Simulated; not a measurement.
Saddle point of C₂H₈OSi, singlet (C₂H₈OSi (CO[SiH2]C) → CH₆Si ([CH3][SiH3]) + CH₂O ([CH2][O]); bonds formed: Si1–H4; bonds broken: Si1–O2, C3–H4), PBE0-D4/def2-TZVP structure:

Si1  (-0.297, 0.691, 0.356)
O2  (1.369, -0.686, 0.281)
C3  (0.517, -1.357, 0.949)
H4  (-0.766, -0.724, 0.950)
H5  (0.553, 1.400, 1.332)
H6  (-1.683, 1.247, 0.617)
C7  (-0.104, 0.770, -1.487)
H8  (0.571, -1.389, 2.053)
H9  (0.085, -2.286, 0.529)
H10  (-0.692, 1.610, -1.868)
H11  (-0.493, -0.146, -1.939)
H12  (0.941, 0.869, -1.774)
(Å)

Energies are electronic, without zero-point energy. Barriers and step energies count from the start structure reached by relaxing down the imaginary mode; all methods use the PBE0-D4 structures, on which another method's saddle can fall below an end. Program: an electronic-structure code. Basis: def2-TZVPP, with def2-QZVPP for the basis limit. Cores are frozen in the correlated methods. B3LYP uses VWN-RPA correlation. Extrapolation: Hartree–Fock as exp(−7.88 √X), correlation as X^−2.97.

| method | barrier (kcal/mol) | step energy (kcal/mol) |
| --- | --- | --- |
| SPW92 | 69.41 | 51.65 |
| PBE-D4 | 69.36 | 42.73 |
| BLYP-D4 | 72.75 | 39.88 |
| r2SCAN-D4 | 74.05 | 46.30 |
| B97M-V | 75.68 | 44.78 |
| PBE0-D4 | ? | 46.45 |
| B3LYP-D4 | 77.34 | 43.46 |
| r2SCAN0-D4 | 77.90 | 48.73 |
| BHLYP-D4 | 83.35 | 47.15 |
| CAM-B3LYP-D4 | 80.80 | 46.09 |
| wB97X-V | 79.09 | 45.46 |
| wB97M-V | ? | 45.16 |
| B2PLYP | 79.03 | 43.80 |
| PBE-QIDH | ? | 48.38 |
| RPA on PBE | 77.85 | 40.56 |
| HF | 90.40 | 43.22 |
| MP2 | 80.20 | 46.16 |
| CCSD | 82.05 | 44.40 |
| CCSD(T) | 79.43 | 43.70 |

Problem. Fill in the withheld barriers. (An estimate is asked for; the value comes from the calculation.)

Solution. The calculation gives: PBE0-D4 75.04; wB97M-V 77.78; PBE-QIDH 79.25 kcal/mol. Each is the energy of the saddle less that of the start structure, by the same method.

For comparison, the barrier by CCSD(T) at an estimated basis limit (MP2 extrapolated from triple and quadruple zeta, plus CCSD(T) − MP2 in triple zeta) is 79.48 kcal/mol.

No T1 diagnostic of these runs exceeds 0.016.

Labels in which every atom is bracketed show which atoms are joined, not bond orders.

For scale, one of the runs: CCSD(T)/def2-TZVPP, 247 basis functions, launched by `dft run in.yaml --threads 4 --pin off --events-out ev --progress --plain --max-ram 9574MiB`. The run took 2 min on 4 CPU threads of an Arm Neoverse V1 (shared host), with 5.1 GiB of host memory at its peak.
